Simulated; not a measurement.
Isoelectronic series with 19 electrons, all held in the configuration [Ar] 4s1, which need not be the ground one along the series. All-electron calculation, Dirac Kohn-Sham, BLYP, spin-unpolarised, spherical densities, finite nucleus; Fermi nuclear charge, rms radius of each element as measured or else 0.836 A^(1/3) + 0.57 fm. Program: a radial shooting solver on a logarithmic mesh with Libxc functionals. Total energies (hartree) and orbital eigenvalues (hartree):

| ion | E (hartree) | 4s1/2 | 3p3/2 | 3p1/2 | 3s1/2 |
|---|---|---|---|---|---|
| K | -602.31253 | -0.08250 | -0.67917 | -0.68906 | -1.28815 |
| Co8+ | -1369.81548 | -4.15666 | -8.87740 | -8.96705 | -10.32089 |
| Br16+ | -2468.85051 | -12.52734 | -24.45640 | -24.80795 | -26.95042 |
| Tc24+ | -3909.82925 | -25.13279 | -47.28118 | -48.25245 | -51.22114 |
| Sb32+ | -5707.70938 | -42.09266 | -77.39751 | -79.59933 | -83.44379 |
| Pr40+ | -7882.6167 | -63.59777 | -114.8970 | -119.2922 | -124.0769 |
| Ho48+ | -10461.1791 | -89.91079 | -159.9031 | -167.9386 | -173.7447 |
| Re56+ | -13478.8425 | -121.3839 | -212.5675 | -226.3586 | -233.2876 |
| Bi64+ | -16983.0742 | -158.4873 | -273.0707 | -295.6671 | -303.8380 |
| Pa72+ | -21038.6910 | -201.8558 | -341.6209 | -377.4098 | -386.9441 |
| Es80+ | -25737.0023 | -252.3644 | -418.4536 | -473.8014 | -484.7759 |
| Bh88+ | -31210.9445 | -311.2477 | -503.8295 | -588.1629 | -600.4545 |
| Mc96+ | -37661.1810 | -380.2801 | -598.0303 | -725.7739 | -738.5691 |

Cost: 13 timed runs behind this took 0.05 to 0.06 s of wall time each (median 0.05 s), on one thread (processor not recorded).
